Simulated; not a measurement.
## Correcting a cheap level on molecular compounds of Cd

The vertical ionisation energy (cation less neutral) in eV of 6 molecular compounds of Cd: x at MP2/def2-TZVPP, y at CCSD(T)/def2-TZVPP. Shapes, held fixed at every level: PBE0-D4/def2-TZVP. Flexible molecules stand in one conformer, not always the lowest. Programs: an electronic-structure code.

```
                                 molecule  x (eV)  y (eV)
        C2H7CdNO (SMILES C[N](C)[Cd][OH])    8.04    7.75
      C3H9CdNO (SMILES CC(C)[O][Cd][NH2])    9.49       ?
                              Cd(NH2)(OH)    9.57    9.32
       C3H8CdO2 (SMILES CC(C)[O][Cd][OH])    9.78    9.31
CdSi2H6O2 (SMILES [SiH3][O][Cd][O][SiH3])   11.29   10.64
                                  Cd(OH)F   11.37   11.03
```

Fit y = c + s·x to the known rows and predict y for C3H9CdNO.


1. Means of the 5 rows: x = 10.0100, y = 9.610.
2. Σ(Δx)² = 7.6154, Σ(Δx·Δy) = 7.1104, so the slope is 7.1104/7.6154 = 0.93369.
3. Intercept: 9.610 − (0.93369) × 10.0100 = 0.264. The largest residual of the fit is 0.17.
4. C3H9CdNO: 0.264 + 0.93369 × 9.49 = 9.12 eV.

CCSD(T)/def2-TZVPP gives 9.05 eV, so the prediction is off by +0.07 eV, within the largest residual. Uncorrected, MP2/def2-TZVPP misses C3H9CdNO by +0.44 eV, and the other rows by 0.40 on average. The line removes about 85 % of this miss. Left out in turn, the other rows are missed by 0.18 eV on average, so much of the error is systematic among these molecules. Cations run unrestricted. For atoms past krypton def2 sets carry core potentials with scalar relativity. Outer-core shells of Cd are correlated, in sets that cover them unevenly.

Time and hardware: 6 timed runs behind this (CCSD(T)/def2-TZVPP single point; inputs of 4 to 15 atoms) took 5 s to 10 min of wall time each (median 13 s), on 2 to 4 threads of AMD EPYC 7R13 or Arm Neoverse V2 (where recorded), plus one NVIDIA H100 GPU for 4 of the runs. Launch command of the longest: `dft run in.yaml --threads 4 --pin off --events-out ev --progress --plain --max-ram 11315MiB`. Some hosts and some GPUs were shared, and the program was a development build.
